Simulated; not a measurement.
The numbers below are computed, except where a source is named.
Correlation energies from several functionals, in hartree. Species: Zn [Ar] 3d10 4s2; No [Rn] 5f14 7s2; C3+ [He] 2s1. Code: a radial shooting solver on a logarithmic mesh with Libxc functionals. Model: non-relativistic Kohn-Sham, exchange-only PBE, spin-polarised, spherical densities, point nucleus. Every spin shell is full or empty, so the densities are truly spherical. Functionals are evaluated on that one density, not self-consistently.

| functional | Zn | No | C3+ |
|---|---|---|---|
| PW92 | -2.6508 | -10.970 | -0.20308 |
| VWN5 | -2.6631 | -11.013 | -0.20407 |
| PZ | -2.6467 | -10.984 | -0.20225 |
| Chachiyo | -2.6098 | -10.860 | -0.19947 |
| PBE | -1.3988 | -6.6113 | -0.056236 |
| LYP | -1.4290 | -5.6491 | -0.071310 |
| P86 | -1.5934 | -7.4023 | -0.061224 |
| OP (B88) | -1.3738 | -5.5633 | -0.075874 |
| TPSS | -1.4032 | -6.6087 | -0.054459 |
| r2SCAN | -1.4325 | -6.6930 | -0.054785 |
| Tao-Mo | -1.3340 | -6.4925 | -0.039154 |

Timing: 3 timed runs behind this needed 0.21 to 0.77 s of wall time each, on one thread (processor not recorded).
